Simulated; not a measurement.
Results of a calculation; reference values are marked as such.
Task: Coulomb parameter of the 5f shell of the berkelium ion Bk3+ in the model configuration [Rn] 5f7 6d1, as a second difference U = [E(n + 0.25) + E(n - 0.25) - 2 E(n)] / (0.25)^2 with all orbitals relaxed. "Bare": the charge of the atom changes with n. "Screened": the 6d shell takes up the change at fixed total charge, which measures U(5f,5f) + U(6d,6d) - 2 U(5f,6d). Level of theory: scalar-relativistic Kohn-Sham, r2SCAN, spin-unpolarised, spherical densities, finite nucleus; meta-GGA in the generalised Kohn-Sham scheme; Fermi nuclear charge, rms radius 5.82 fm (estimated from 0.836 A^(1/3) + 0.57 fm) (a radial shooting solver on a logarithmic mesh with Libxc functionals). Estimate both.

Result: U(bare) = 15.380 eV, U(screened by 6d) = 2.808 eV, against the Slater integral F0(5f,5f) = 22.034 eV with frozen orbitals.

Run times: 5 timed runs behind this took 0.18 s of wall time each, on one thread (processor not recorded).
